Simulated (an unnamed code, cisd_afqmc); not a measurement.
Species: SF₂, charge 0, singlet. SF2 (SMILES FSF).
B3LYP-D3(BJ)/def2-TZVP minimum from the unnamed code:
```
S
F 1 1.6052
F 1 1.6052 2 98.75
```
Charge 0, spin multiplicity 1.

Atomisation energy term by term, kcal/mol (programs: unnamed code, cisd_afqmc). Open shells are spin-unrestricted; no spin-orbit coupling. Correlated methods leave the cores frozen. Rows without X2C or -DK are non-relativistic. The Monte Carlo rows (phaseless AFQMC, CISD trial, step 0.005/hartree) carry one-sigma bars that omit the constraint's bias. Outlying blocks are dropped, and bars are widened where a walk drifts. Over all cases where full CI ran beside it in this data, AFQMC minus full CI had a median of +0.1 mEh and passed +0.4 mEh in a tenth of the cases. CBS(X,Y): correlation extrapolated as X^-3, Hartree-Fock from the larger set (Q,5: extrapolated as (X+1)exp(-9√X)). A bracket is a step between two methods taken in the basis named. '+ core + X2C': CCSD(T) terms for core correlation (cc-pwCVTZ, 1s frozen past Ne) and scalar relativity (cc-pVTZ-DK).

| term | basis | kcal/mol |
|---|---|---|
| Hartree-Fock | CBS(cc-pV(Q+d)Z,cc-pV(5+d)Z) | 79.38 |
| CCSD correlation | CBS(cc-pV(Q+d)Z,cc-pV(5+d)Z) | 88.14 |
| (T) | CBS(cc-pV(Q+d)Z,cc-pV(5+d)Z) | 9.22 |
| CCSDT(Q) - CCSD(T) | cc-pV(T+d)Z | 0.30 |
| core correlation | cc-pwCVTZ | 0.46 |
| scalar relativity | X2C, cc-pVTZ-DK | -0.48 |
| minus zero-point energy | B3LYP-D3(BJ)/def2-TZVP, harmonic | -2.81 |
| sum: D0 |  | 174.2 |

The step beyond CCSD(T) by other levels: AFQMC/CISD in cc-pV(D+d)Z 0.54 ± 0.17; CCSDT(Q) in cc-pV(D+d)Z 0.85; AFQMC/CISD in cc-pV(T+d)Z 0.68 ± 0.26 kcal/mol.
